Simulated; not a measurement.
# Match the barriers

Saddle point of C2H8AlNO, closed shell (C₂H₈AlNO ([CH3][NH][Al]([CH3])[OH]) → CH₃AlO ([CH2][Al][OH]) + CH₅N ([CH3][NH2]) (still joined by a long Al–N bond); bonds formed: N2–H5; bonds broken: C4–H5; bonds weakened to dative contacts: Al1–N2), PBE0-D4/def2-TZVP structure:

```xyz
13
angstrom
Al -1.1093 0.6758 -0.0898
N 0.5445 -0.1904 -0.6475
C 0.9223 -1.4664 -0.0542
C -0.0654 1.9589 0.7445
H 0.7767 0.7214 0.1485
O -2.5444 -0.2221 -0.1490
H 0.9268 -0.0807 -1.5784
H 0.3834 -2.3092 -0.4962
H 1.9952 -1.6540 -0.1467
H 0.6844 -1.4401 1.0142
H -0.3271 2.4843 1.6608
H 0.4438 2.6429 0.0549
H -2.6310 -1.1202 -0.4613
```

Basis: def2-TZVPP, with def2-QZVPP for the basis limit; cores frozen in the correlated methods. Extrapolation: Hartree–Fock as exp(−7.88 √X), correlation as X^−2.97. Four methods, as single points on the PBE0-D4 structures, gave these electronic barriers from the start structure: 67.37, 69.07, 71.46, 86.68 kcal/mol.

(1) The methods were, in alphabetical order, BLYP-D4, HF, MP2, PBE0-D4. Which gave which? (Judge from chemistry; the calculation decides.)

T1 diagnostic: at most 0.014. The start structure is not quite a true minimum (one mode of 27i cm⁻¹).

Results:

(1) By the calculation: BLYP-D4 67.37; PBE0-D4 69.07; MP2 71.46; HF 86.68 kcal/mol. For comparison, CCSD(T) at an estimated basis limit (MP2 extrapolated from triple and quadruple zeta, plus CCSD(T) − MP2 in triple zeta) gives 72.45 kcal/mol.

Labels in which every atom is bracketed show which atoms are joined, not bond orders.

For scale, one of the runs: CCSD(T)/def2-TZVPP, 278 basis functions, launched by `dft run in.yaml --threads 8 --pin off --events-out ev --progress --plain --max-ram 19148MiB`. Hardware: 8 CPU threads of a Oxide Virtual Turin-like, shared host. Wall time 66 s; peak host memory 7.9 GiB.
